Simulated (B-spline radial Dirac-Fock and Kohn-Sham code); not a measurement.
**Magnetic form factor of the 5d shell of Sg³⁴⁺**

System: seaborgium as Sg³⁴⁺, [Xe] 4f14 5d4 (predicted ground configuration).

Method: Dirac-Fock densities. Computed with a radial B-spline solver. ⟨j_K⟩ is the integral of the 5d radial density with the spherical Bessel function j_K(4πsr), s = sin θ/λ.

```
s (Å⁻¹)     ⟨j0⟩    ⟨j2⟩    ⟨j4⟩
      0   1.0000  0.0000  0.0000
   0.05   0.9931  0.0028  0.0000
    0.1   0.9726  0.0109  0.0000
   0.15   0.9392  0.0241  0.0002
    0.2   0.8940  0.0416  0.0006
   0.25   0.8385  0.0626  0.0015
    0.3   0.7746  0.0861  0.0029
   0.35   0.7042  0.1111  0.0052
    0.4   0.6294  0.1364  0.0084
   0.45   0.5525  0.1609  0.0128
    0.5   0.4754  0.1835  0.0183
    0.6   0.3283  0.2200  0.0329
    0.7   0.2007  0.2405  0.0515
    0.8   0.1005  0.2432  0.0726
    0.9   0.0306  0.2292  0.0937
      1  -0.0104  0.2017  0.1124
    1.1  -0.0271  0.1656  0.1265
    1.2  -0.0257  0.1261  0.1346
    1.4   0.0054  0.0537  0.1306
    1.6   0.0406  0.0072  0.1050
```

Radial moments of the shell: ⟨r²⟩ = 0.3766, ⟨r⁴⟩ = 0.1962, ⟨r⁶⟩ = 0.1288 in powers of bohr.
